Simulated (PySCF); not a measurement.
C₇H₇O, charge -1, singlet, at a GFN2-xTB geometry (a state made from the parent by changing its charge) (in this run its highest filled SCF level lies above zero, so its values depend strongly on the basis, on diffuse functions most of all); PBE/STO-3G in PySCF.

PySCF was given this input:
```python
from pyscf import gto, scf, dft

mol = gto.Mole()
mol.atom = '''
    C    -2.80440527   -0.31983126   -0.10487125
    C    -1.31030712   -0.14421460   -0.03903161
    C    -0.45842550   -1.24544328    0.02167452
    C     0.90566386   -1.10456067    0.06658548
    C     1.54906595    0.17461857    0.05274247
    O     2.80199305    0.31401844    0.09373218
    C     0.64213935    1.27991363   -0.01033464
    C    -0.72041835    1.11651886   -0.05453417
    H    -3.14599719   -1.06490403    0.61780869
    H    -3.12362154   -0.65598717   -1.09763053
    H    -3.31364917    0.62097561    0.10767569
    H    -0.89468189   -2.24362121    0.03570709
    H     1.53818816   -1.98539958    0.11611069
    H     1.06624796    2.27906348   -0.02166704
    H    -1.36230838    1.99571769   -0.10124677
'''
mol.basis = 'sto-3g'
mol.charge = -1
mol.verbose = 4
mol.build()

mf = dft.RKS(mol)
mf.xc = 'pbe'
mf.damp = 0.5
mf.diis_start_cycle = 5
mf.kernel()
```

What does PySCF print? Leave out banner, timings and long lists.


```
PySCF version 2.14.0

[INPUT] verbose = 4
[INPUT] num. atoms = 15
[INPUT] num. electrons = 58
[INPUT] charge = -1
[INPUT] spin (= nelec alpha-beta = 2S) = 0
[INPUT] symmetry False subgroup None
[INPUT] Mole.unit = angstrom
[INPUT] Symbol           X                Y                Z      unit          X                Y                Z       unit  Magmom
[...]
nuclear repulsion = 332.270278689558
number of shells = 31
number of NR pGTOs = 141
number of NR cGTOs = 47
basis = sto-3g
ecp = {}

******** <class 'pyscf.dft.rks.RKS'> ********
method = RKS
initial guess = minao
damping factor = 0.5
level_shift factor = 0
DIIS = <class 'pyscf.scf.diis.CDIIS'>
diis_start_cycle = 5
diis_space = 8
diis_damp = 0
SCF conv_tol = 1e-09
SCF conv_tol_grad = None
SCF max_cycles = 50
direct_scf = True
direct_scf_tol = 1e-13
XC library pyscf.dft.libxc version 7.1.2
    S. Lehtola, C. Steigemann, M. J. T. Oliveira, and M. A. L. Marques,  SoftwareX 7, 1–5 (2018)
XC functionals = pbe
    J. P. Perdew, K. Burke, and M. Ernzerhof,  Phys. Rev. Lett. 77, 3865 (1996)
    J. P. Perdew, K. Burke, and M. Ernzerhof,  Phys. Rev. Lett. 78, 1396 (1997)
    J. P. Perdew, K. Burke, and M. Ernzerhof,  Phys. Rev. Lett. 77, 3865 (1996)
    J. P. Perdew, K. Burke, and M. Ernzerhof,  Phys. Rev. Lett. 78, 1396 (1997)
radial grids:
    Treutler-Ahlrichs [JCP 102, 346 (1995); DOI:10.1063/1.469408] (M4) radial grids

becke partition: Becke, JCP 88, 2547 (1988); DOI:10.1063/1.454033
pruning grids: <function nwchem_prune>
grids dens level: 3
symmetrized grids: False
atomic radii adjust function: <function treutler_atomic_radii_adjust>
small_rho_cutoff = 0
Set gradient conv threshold to 3.16228e-05
Initial guess from minao.
tot grids = 181568
init E= -342.566379694265
[...]
cycle= 1 E= -341.12280469797  delta_E= 1.44  |g|= 0.628  |ddm|= 5.56
[...]
cycle= 2 E= -341.173258527007  delta_E= -0.0505  |g|= 0.635  |ddm|= 1.88
[...]
cycle= 3 E= -341.176658413564  delta_E= -0.0034  |g|= 0.542  |ddm|= 1.76
[...]
cycle= 4 E= -341.127067551786  delta_E= 0.0496  |g|= 0.715  |ddm|= 1.93
[...]
cycle= 5 E= -340.670780414934  delta_E= 0.456  |g|= 1.14  |ddm|= 2.91
[...]
cycle= 6 E= -326.457313063728  delta_E= 14.2  |g|= 4.14  |ddm|= 8.37
[...]
cycle= 7 E= -341.251575113676  delta_E= -14.8  |g|= 0.401  |ddm|= 8.17
[...]
cycle= 8 E= -341.269142978566  delta_E= -0.0176  |g|= 0.336  |ddm|= 0.962
[...]
cycle= 9 E= -341.300844608827  delta_E= -0.0317  |g|= 0.0879  |ddm|= 0.524
[...]
cycle= 10 E= -341.303036872989  delta_E= -0.00219  |g|= 0.0422  |ddm|= 0.149
[...]
cycle= 11 E= -341.303612935684  delta_E= -0.000576  |g|= 0.00701  |ddm|= 0.0603
[...]
cycle= 12 E= -341.30362781588  delta_E= -1.49e-05  |g|= 0.00316  |ddm|= 0.0144
[...]
cycle= 13 E= -341.303630799798  delta_E= -2.98e-06  |g|= 0.00112  |ddm|= 0.00506
[...]
cycle= 14 E= -341.303631166862  delta_E= -3.67e-07  |g|= 0.000242  |ddm|= 0.00136
[...]
cycle= 15 E= -341.303631187142  delta_E= -2.03e-08  |g|= 9.71e-05  |ddm|= 0.0005
[...]
cycle= 16 E= -341.303631190643  delta_E= -3.5e-09  |g|= 1.45e-05  |ddm|= 0.000188
[...]
cycle= 17 E= -341.303631190717  delta_E= -7.4e-11  |g|= 3.34e-06  |ddm|= 2.48e-05
[...]
Extra cycle  E= -341.303631190711  delta_E= 5.57e-12  |g|= 5.41e-06  |ddm|= 1.24e-05
converged SCF energy = -341.303631190711
```
